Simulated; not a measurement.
Reactions of C2H9BSi, SMILES `CB(C)[SiH3]`.

Program: an electronic-structure code. Geometries: PBE0-D4/def2-TZVP. ΔE: electronic, gas phase. CCSD(T)/CBS is the MP2 limit (def2-TZVPP, def2-QZVPP) plus CCSD(T) − MP2 in def2-TZVPP, frozen cores. This one scheme is used for every species. DFT in def2-TZVPP. For Ga, Se outer-core shells are correlated without core-valence functions, which leaves a few kJ/mol of doubt a bond. Scalar relativity is left out up to krypton. One conformer a species, not always the lowest.

```csv
reaction,r2SCAN-D4 (kJ/mol),HF/CBS(def2) (kJ/mol)
`CB(C)[SiH3]` + `NCS` → `[SiH3]NCS` + `CBC`,-65,-85
`CB(C)[SiH3]` + H₂Se → `CB(C)[SeH]` + SiH₄,-107,-108
`CB(C)[SiH3]` + `C[O][Ga]([OH])[SH]` → `C[O][Ga]([SH])[O][SiH3]` + `CBC`,-112,-152
`CB(C)[SiH3]` + `CCC(C)O` → `CCC(C)(C)O` + `CB[SiH3]`,44,42
`CB(C)[SiH3]` + CH₃SH → `CSB(C)C` + SiH₄,-121,-113
`CB(C)[SiH3]` + `O[SiH3]` → `CB(C)O[SiH3]` + SiH₄,-159,-179
```

(1) Give the CCSD(T)/CBS values in the same order. (An estimate is asked.)

Largest T1 diagnostic: 0.014, for `C[O][Ga]([OH])[SH]`.

## Answers

(1) The program gave: -68, -111, -118, 38, -120, -161 kJ/mol.

Wall times of runs on species here: PBE0-D4/def2-TZVP vibrational analysis (12 runs), 4.5 s to 5.7 min each. They ran on 2 to 4 threads of various AMD EPYC, Arm Neoverse and Intel Xeon processors (where recorded). Some shared hosts; development build.
